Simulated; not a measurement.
The gradient vanishes at this geometry of MoH6 (point group D3h).

```xyz
7

Mo     0.0000     0.0000     0.0000
H      1.3319     0.0000     1.0601
H     -0.6660     1.1533     1.0602
H     -0.6660    -1.1533     1.0602
H      1.3319     0.0000    -1.0601
H     -0.6660     1.1533    -1.0602
H     -0.6660    -1.1533    -1.0602
```
Charge 0, spin multiplicity 1.

Is this stationary point a minimum or a saddle point for r2SCAN0/def2-TZVP with def2 ECPs, restricted? Give the evidence from the Hessian.

Saddle of order 5, 1462i, 496i, 496i, 166i, 165i cm⁻¹. Harmonic wavenumbers (cm⁻¹): 1462i, 496i, 496i, 166i, 165i, 707, 846, 846, 1097, 1916, 1916, 1938, 1938, 1953, 2018. The 1462i mode moves all six H atoms equally. Stepping along it and relaxing lowers the energy by 49.4 kcal/mol: the bonds are kept, in a shape that is six-coordinate with largest angles of 117° and 117° (that point against this one: H–Mo 1.62/1.68 against 1.70 Å; sorted bond angles differing by up to 30°), and the point group is then C3v (minimum).
